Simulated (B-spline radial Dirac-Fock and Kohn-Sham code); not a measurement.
# X-ray scattering factor of Ra⁸⁵⁺

System: the Ra⁸⁵⁺ ion, 1s2 2s1.

Method: Dirac-Fock orbitals of the configuration average with a finite nucleus. Computed with a radial B-spline solver. f₀ is the Fourier transform of the spherical electron density, S the Waller-Hartree incoherent function, and s = sin θ/λ. The electron scattering factor follows from the Mott-Bethe formula f_e = 0.023934 Å⁻¹·(Z − f₀)/s².

| s (Å⁻¹) | f₀ | S | f_e (Å) |
| --- | --- | --- | --- |
| 0 | 3.000 | 0.000 | – |
| 0.05 | 3.000 | 0.000 | 813.757 |
| 0.1 | 3.000 | 0.001 | 203.440 |
| 0.15 | 2.999 | 0.002 | 90.418 |
| 0.2 | 2.999 | 0.003 | 50.861 |
| 0.25 | 2.998 | 0.004 | 32.551 |
| 0.3 | 2.997 | 0.006 | 22.605 |
| 0.35 | 2.996 | 0.008 | 16.608 |
| 0.4 | 2.995 | 0.011 | 12.716 |
| 0.45 | 2.993 | 0.014 | 10.047 |
| 0.5 | 2.992 | 0.017 | 8.138 |
| 0.6 | 2.988 | 0.024 | 5.652 |
| 0.7 | 2.983 | 0.033 | 4.153 |
| 0.8 | 2.978 | 0.043 | 3.180 |
| 0.9 | 2.973 | 0.054 | 2.512 |
| 1 | 2.966 | 0.066 | 2.035 |
| 1.1 | 2.959 | 0.080 | 1.682 |
| 1.2 | 2.952 | 0.094 | 1.414 |
| 1.4 | 2.935 | 0.127 | 1.039 |
| 1.6 | 2.916 | 0.163 | 0.795 |
| 1.8 | 2.894 | 0.203 | 0.629 |
| 2 | 2.871 | 0.245 | 0.509 |
| 2.5 | 2.804 | 0.362 | 0.326 |
| 3 | 2.728 | 0.488 | 0.227 |
| 3.5 | 2.645 | 0.616 | 0.167 |
| 4 | 2.557 | 0.740 | 0.128 |
| 5 | 2.376 | 0.966 | 0.082 |
| 6 | 2.202 | 1.150 | 0.057 |

f₀ starts at the number of electrons, 3. The sum of ⟨r²⟩ over the electrons is 0.004622 bohr². For an ion f_e diverges as s goes to zero, because of the net charge.
